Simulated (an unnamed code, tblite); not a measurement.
Removing an electron: TiCpF3 (C₅H₅F₃Ti). Charge 0, multiplicity 1. Geometry: r2SCAN-D4/def2-SVP. The unnamed code, gas phase; energy differences of separate SCF runs; the oxidised species was run as a doublet alone.

```
atom   x (Å)   y (Å)   z (Å)
 Ti1  -0.559   1.027   0.548
  C2  -0.346  -0.436  -1.311
  C3  -0.695  -1.235  -0.189
  C4   0.365  -1.158   0.749
  C5   1.377  -0.320   0.202
  C6   0.939   0.122  -1.071
  H7  -0.974  -0.245  -2.183
  H8  -1.644  -1.750  -0.043
  H9   0.381  -1.612   1.741
 H10   2.297  -0.020   0.706
 H11   1.459   0.827  -1.720
 F12   0.124   1.453   2.110
 F13  -2.278   0.846   0.859
 F14  -0.445   2.502  -0.398
```

The xTB rows come from tblite. HOMO above LUMO, or a gap near zero within one spin, warns that the state may not be the lowest or that an electron is smeared out.

(1) Estimate orbital energies and vertical ionisation energies at: GFN1-xTB; GFN2-xTB; PBE-D4/def2-TZVP; PBE0-D4/def2-TZVP.

Answers

(1) 
```
            level  −HOMO (eV)  vertical IE (eV)  −LUMO (eV)  HOMO–LUMO gap (eV)                                     remarks
         GFN1-xTB       12.23             15.16       10.01                2.22                                           –
         GFN2-xTB       11.10             14.23        8.50                2.60                                           –
 PBE-D4/def2-TZVP        6.79              9.64        3.04                3.75  gap within one spin near zero (+1 doublet)
PBE0-D4/def2-TZVP        7.94              9.83        2.04                5.89                                           –
```

Run but left out: LDA (SPW92)/def2-TZVP (charge +1 doublet: an occupied level 0.09 eV above an empty one).  Raw xTB energy differences between charge states are shifted by several eV; the methods need an empirical correction for them.

Wall-clock times with 14 atoms in the input: PBE-D4/def2-TZVP single point in the unnamed code (2 runs), 6.5 to 43 s each on 4 threads; PBE0-D4/def2-TZVP single point in the unnamed code (2 runs), 11 s to 2.7 min each on 4 threads. They ran on Arm Neoverse V2. Each time covers all that its run computed. The hosts were shared, so the times are rough. The unnamed code was a development build.
